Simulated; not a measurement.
Several settings on one geometry of Me2Te2 (C₂H₆Te₂) (that of the charge 0 singlet, r2SCAN-D4/def2-SVP). The program on 4 threads of Arm Neoverse V2 on a shared host; times are rough.

```xyz
10

C     1.8427    0.3648   -1.2494
Te    0.8551   -1.5323   -0.8304
Te   -1.6994   -0.6422   -0.6844
C    -1.7435   -0.1091    1.4283
H     2.9077    0.1348   -1.4037
H     1.7256    1.0439   -0.3959
H     1.4153    0.8010   -2.1606
H    -2.7645    0.2421    1.6409
H    -1.5165   -0.9972    2.0309
H    -1.0227    0.6942    1.6244
```

Totals from different functionals, basis sets or treatments of relativity can't be compared as stabilities.

In the def2 sets Te takes a core potential; there is no spin–orbit coupling. Correlated methods freeze 10 core orbitals; core or outer-core shells of Te are correlated, in sets that lack core-valence functions.

The spins typed aren't always the lowest for that charge.

Give the basis size and estimate the energy, ⟨S²⟩ and time of these runs.

```json
{"run": "1", "method": "RKS ωB97X-V/def2-mTZVPP", "charge": "0", "state": "singlet", "further keys": "scf: {omitted_lower_state_checks: [starts]}"}
{"run": "2", "method": "UKS B97M-V/def2-mTZVPP", "charge": "1", "state": "doublet", "further keys": "scf: {lower_state_search: light}; forces asked"}
{"run": "3", "method": "RKS ωB97M-V/def2-SVPD", "charge": "0", "state": "singlet", "further keys": "nuclear_model: gaussian; scf: {omitted_lower_state_checks: [starts]}; forces asked"}
{"run": "4", "method": "UKS B2PLYP/def2-mTZVP", "charge": "-1", "state": "doublet", "further keys": "fitting: {mean_field: def2-universal-jkfit}; scf: {omitted_lower_state_checks: [starts]}"}
```


```json
{"run": "1", "functions": "140", "energy (Eh)": "-615.8547", "⟨S²⟩": "–", "wall time": "4.4 s"}
{"run": "2", "functions": "140", "energy (Eh)": "-615.6052", "⟨S²⟩": "0.76", "wall time": "26 s"}
{"run": "3", "functions": "158", "energy (Eh)": "-615.6998", "⟨S²⟩": "–", "wall time": "12 s"}
{"run": "4", "functions": "128", "energy (Eh)": "-615.2591", "⟨S²⟩": "0.76", "wall time": "3 s"}
```

The highest occupied level of an anion often lies above zero with these methods, and sets without diffuse functions describe the outer electron poorly.
